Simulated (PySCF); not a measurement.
Species: C₂H₆GeS₂.
SMILES with atom numbers: `[CH2:1]1[CH2:2][S:3][GeH2:4][S:5]1` (hydrogens: H6, H7 on C1; H8, H9 on C2; H10, H11 on Ge4)

The closed-shell SCF was solved with PySCF and density fitting under several settings on one GFN2-xTB geometry (grid level 2 and gas phase unless stated).

```tsv
settings	basis functions	SCF cycles	E (Eh)	HOMO (eV)	LUMO (eV)	dipole (D)
PBE0/pcSseg-1	153	11	-2952.3546	-7.07	-0.32	1.06
PBE0/def2-SVPD	180	11	-2952.0706	-7.02	-0.55	1.15
KT2/6-311G**	168	13	-2969.4972	-5.92	-1.41	1.11
PBE0/pcSseg-1, grid level 1	153	9	-2952.3546	-7.07	-0.32	1.06
```

Question: Estimate the rows for these settings: (1) HSE06/6-31G, fitting basis def2-qzvpp-jkfit; (2) X3LYP/def2-TZVP, energy threshold 1e-08 Eh.

Answer: 
```tsv
settings	basis functions	SCF cycles	E (Eh)	HOMO (eV)	LUMO (eV)	dipole (D)
HSE06/6-31G, fitting basis def2-qzvpp-jkfit	83	9	-2952.1841	-6.63	-0.62	0.92
X3LYP/def2-TZVP, energy threshold 1e-08 Eh	220	9	-2953.1505	-6.77	-0.51	1.16
```

Question: Over all rows, what range does the HOMO–LUMO gap span?

Answer: From 4.51 eV to 6.75 eV.

Question: And the dipole moment?

Answer: From 0.92 D (HSE06/6-31G, fitting basis def2-qzvpp-jkfit) to 1.16 D (X3LYP/def2-TZVP, energy threshold 1e-08 Eh); the largest is 1.26 times the smallest, and the median is 1.08 D.

Question: Compare two rows with the functional PBE0: PBE0/pcSseg-1 and PBE0/def2-SVPD. Which energy is lower, and by how much?

Answer: PBE0/pcSseg-1 (153 functions) lies 0.2840 Eh or 178 kcal/mol below PBE0/def2-SVPD (180 functions). The smaller set gives the lower energy; the two sets aren't nested, so the variational bound doesn't order them by size.

Cycle counts include a coarse-grid stage where the run had one. All basis functions are spherical, in the Pople sets too. KT2 was designed for NMR shieldings or shifts; total energies of different functionals aren't comparable.

One conformer stands for the species.

Wall times with 11 atoms in the input: PBE0/pcSseg-1 NMR shielding (2 runs), 14 s each; HSE06/6-31G NMR shielding, 17 s; TDDFT PBE0/def2-SVPD, 23 s; X3LYP/def2-TZVP NMR shielding, 30 s; KT2/6-311G** NMR shielding, 32 s. They ran on one thread of Arm Neoverse V1 or Intel Xeon Platinum 8488C (where recorded). The times give a sense of scale, and aren't a controlled comparison. Some hosts were shared, so the times are rough.
